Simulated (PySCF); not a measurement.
C2H9BeNSi. Atoms are numbered in the order given.

```xyz
14

Be    -0.2368     0.1352     0.1747
N      0.8515    -0.4759    -0.6683
C      2.2575    -0.1475    -0.5220
C      0.6035    -1.4545    -1.7109
H      2.8625    -1.0401    -0.2663
H      2.6791     0.2756    -1.4555
H      2.4095     0.5961     0.2773
H      0.9457    -1.0940    -2.7014
H      1.1306    -2.4087    -1.5112
H     -0.4720    -1.6810    -1.7939
Si    -1.7944     1.0043     1.4013
H     -2.8541     0.0092     1.7700
H     -2.5040     2.1485     0.7428
H     -1.2547     1.5358     2.6962
```

The structure is a stationary point at B3LYP-D3(BJ)/def2-SVP. The values are those of a single conformer.

All values below come from PySCF with HF/def2-TZVP.

ESP charges are fitted to the potential on shells at 1.4 to 2.0 van der Waals radii. Atomic charges (e):

```tsv
atom	Löwdin	IAO	meta-Löwdin	ESP fit	Mulliken
Be1	0.02	1.33	1.13	0.38	___
N2	-0.08	-1.00	-0.86	-0.08	___
C3	-0.30	-0.21	-0.15	-0.55	-0.24
C4	-0.30	-0.21	-0.15	-0.65	-0.24
H5	0.10	0.10	0.08	0.17	0.10
H6	0.10	0.10	0.08	0.17	0.10
H7	0.11	0.11	0.08	0.17	0.10
H8	0.10	0.10	0.08	0.19	0.10
H9	0.10	0.10	0.08	0.19	0.10
H10	0.11	0.11	0.08	0.20	0.10
Si11	0.16	-0.03	-0.07	0.05	0.01
H12	-0.05	-0.16	-0.13	-0.08	___
H13	-0.05	-0.16	-0.13	-0.08	___
H14	-0.05	-0.16	-0.13	-0.08	___
```

Question: Some entries are withheld; supply them. (Estimate from the structure and the level; the computed values follow.)

Answer: 
- Be1, Mulliken: 0.23
- N2, Mulliken: -0.15
- H12, Mulliken: -0.06
- H13, Mulliken: -0.06
- H14, Mulliken: -0.06
